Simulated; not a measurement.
Species: Hf4+. Configuration: [Xe] 4f14. Method: non-relativistic Kohn-Sham, PBE, spin-unpolarised, spherical densities, point nucleus; relativity is left out, which matters for an element this heavy; computed with a radial shooting solver on a logarithmic mesh with Libxc functionals.

X-ray form factor f0, the Fourier transform of the density (f0(0) = 68):

sin(theta)/lambda (1/angstrom),f0 (electrons)
0.05,67.458
0.1,65.902
0.15,63.514
0.2,60.550
0.25,57.271
0.3,53.907
0.4,47.512
0.5,41.956
0.6,37.231
0.8,29.638
1,24.005
1.25,19.320
1.5,16.477
2,12.942

The run behind this took 0.13 s on one thread (processor not recorded).
